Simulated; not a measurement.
Reactions of Cl2F2H3NSi2 (`F[SiH2]N[Si](F)(Cl)Cl`).

Calculated with an electronic-structure code (gas phase, PBE0-D4/def2-TZVP geometries, no zero-point term in ΔE). CCSD(T)/CBS adds triple-zeta CCSD(T) − MP2 to the extrapolated MP2 energy (def2 sets, frozen cores). This one scheme is used for every species. For Ga outer-core shells are correlated without core-valence functions, which leaves a few kJ/mol of doubt a bond. Scalar relativity is left out up to krypton. One conformer a species, not always the lowest.

(1) Order these by ΔE at CCSD(T)/CBS, lowest first. (Best estimate.)
A. `F[SiH2]N[Si](F)(Cl)Cl` + `[OH][GaH][SH]` → `[OH][Ga]([SH])[SiH2]F` + `N[Si](F)(Cl)Cl`
B. `F[SiH2]N[Si](F)(Cl)Cl` + `O[SiH](F)S[SiH2]Cl` → `F[Si](Cl)(Cl)S[SiH2]Cl` + `O[SiH](F)N[SiH2]F`
C. `F[SiH2]N[Si](F)(Cl)Cl` + `CC(=O)O` → `CC(=O)O[SiH2]F` + `N[Si](F)(Cl)Cl`
D. `F[SiH2]N[Si](F)(Cl)Cl` + `B[SiH2]O` → `B[SiH2]O[SiH2]F` + `N[Si](F)(Cl)Cl`
E. `F[SiH2]N[Si](F)(Cl)Cl` + `C=N` → `C=N[SiH2]F` + `N[Si](F)(Cl)Cl`
F. `F[SiH2]N[Si](F)(Cl)Cl` + `B[SiH2]Cl` → `F[Si](Cl)(Cl)Cl` + `B[SiH2]N[SiH2]F`
G. `F[SiH2]N[Si](F)(Cl)Cl` + `BN=C=O` → `O=C=N[Si](F)(Cl)Cl` + `BN[SiH2]F`
H. `F[SiH2]N[Si](F)(Cl)Cl` + H₂ → `F[SiH](Cl)Cl` + `N[SiH2]F`

Largest T1 diagnostic: 0.017, for `BN=C=O`.

Results:

(1) D (-14.3 kcal/mol), G (-10.6 kcal/mol), C (-6.0 kcal/mol), B (+1.0 kcal/mol), E (+5.2 kcal/mol), F (+7.4 kcal/mol), H (+12.9 kcal/mol), A (+16.0 kcal/mol).

Wall times of runs on species here: PBE0-D4/def2-TZVP vibrational analysis (18 runs), 0.15 s to 4.9 min each. They ran on 2 to 4 threads of various AMD EPYC, Arm Neoverse and Intel Xeon processors (where recorded), plus one NVIDIA H100 GPU for one of the runs. Some shared hosts and GPUs; development build.
